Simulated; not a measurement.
Computed with an electronic-structure code on PBE0-D4/def2-TZVP structures; ΔE is electronic, products minus reactants. CBS: MP2 limit from def2 TZ/QZ plus the TZ coupled-cluster correction, frozen cores. Functionals use def2-TZVPP. B3LYP here is the variant with VWN-RPA as its local correlation; programs differ in this. One conformer a species, not always the lowest.

Consider the ligand exchange at the Si–C bond: `NC([SiH3])[SiH2]Cl` + `OCF` → `FCO[SiH3]` + `NC[SiH2]Cl`.

CCSD(T)/CBS gives -88.1 kJ/mol.

Problem. Another level gave -97.7 kJ/mol. Which?
A. B3LYP-D4/def2-TZVPP
B. PBE-D4/def2-TZVPP
C. B3LYP/def2-TZVPP
D. HF/def2-TZVPP

Solution. C. B3LYP -97.7, B3LYP-D4 -88.7, HF/def2-TZVPP -116.7, PBE-D4 -72.1 kJ/mol.

Largest T1 diagnostic among the species: 0.012.

The D4 term adds +9.1 kJ/mol with B3LYP and +5.1 kJ/mol with PBE0; it sums over pairs of atoms, weighted by their polarisabilities, and B3LYP, whose exchange is more repulsive, gets the larger term. From PBE to PBE0 (25 % exact exchange), in def2-TZVPP and without D4, ΔE moves by −5.3 kJ/mol.

CCSD(T)/CBS has its own doubt, a few kJ/mol and more with outer-core shells, so smaller differences from it don't rank the levels.

Wall-clock times of runs on species here (6 to 13 atoms): PBE-D4/def2-TZVPP single point (4 runs), 0.85 to 3.8 s each on 2 to 4 threads; PBE0-D4/def2-TZVP vibrational analysis (3 runs), 24 s to 2 min each on 2 threads. They ran on Arm Neoverse V1 or Intel Xeon Platinum 8581C (where recorded). Some hosts were shared, and the program was a development build.
